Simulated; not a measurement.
`[AlH2][SiH2][O][AlH][SiH3]` + `[OH][Sn][Cl]` → `[SiH3][O][Sn][Cl]` + `[AlH2][O][SiH2][AlH2]`  (cleavage of the Si–Al bond)

Calculated with an electronic-structure code (gas phase, PBE0-D4/def2-TZVP geometries, no zero-point term in ΔE). CBS: MP2 limit from def2 TZ/QZ plus the TZ coupled-cluster correction, frozen cores. Functionals use def2-TZVPP. Elements past krypton have def2 core potentials. For Sn outer-core shells are correlated without core-valence functions, which leaves a few kJ/mol of doubt a bond. Each species was taken in one conformer, which may not be the lowest. Close contacts that the SMILES don't draw, and that count in the energies: H···Al 1.82 Å in `[AlH2][SiH2][O][AlH][SiH3]`.

| level | ΔE (kcal/mol) |
| --- | --- |
| ωB97X-V | -13.1 |
| BLYP | -17.9 |

Task: What does CCSD(T)/CBS give? (Estimate.)

Result: The calculation gave: -12.5 kcal/mol. The listed levels differ from it by -0.6, -5.4 kcal/mol.

Largest T1 diagnostic among the species: 0.017.

From BLYP to BHLYP (50 % exact exchange), in def2-TZVPP and without D4, ΔE moves by −5.0 kcal/mol. Leaving LDA and LC-ωPBE aside and taking each functional with its dispersion term where it has one, the values, not all of them listed here, spread over 19.3 kcal/mol, from BHLYP-D4 to PBE-D4. LDA lies +7.0 kcal/mol from PBE without D4. At CCSD(T), def2-SVP lies −4.6 kcal/mol from the extrapolated value and def2-TZVPP −0.7 kcal/mol.

CCSD(T)/CBS has its own doubt, a few kJ/mol and more with outer-core shells, so smaller differences from it don't rank the levels.

Wall times of runs on species here (4 to 13 atoms): PBE-D4/def2-TZVPP single point (4 runs), 0.7 to 4.7 s each; CCSD(T)/def2-SVP single point (4 runs), 0.65 to 7 s each; wB97X-V/def2-TZVPP single point (4 runs), 2 to 15 s each; CCSD(T)/def2-TZVPP single point (4 runs), 8.5 s to 15 min each. They ran on 2 to 4 threads of Arm Neoverse V2 (where recorded). Some hosts were shared, so the times are rough. The program was a development build.
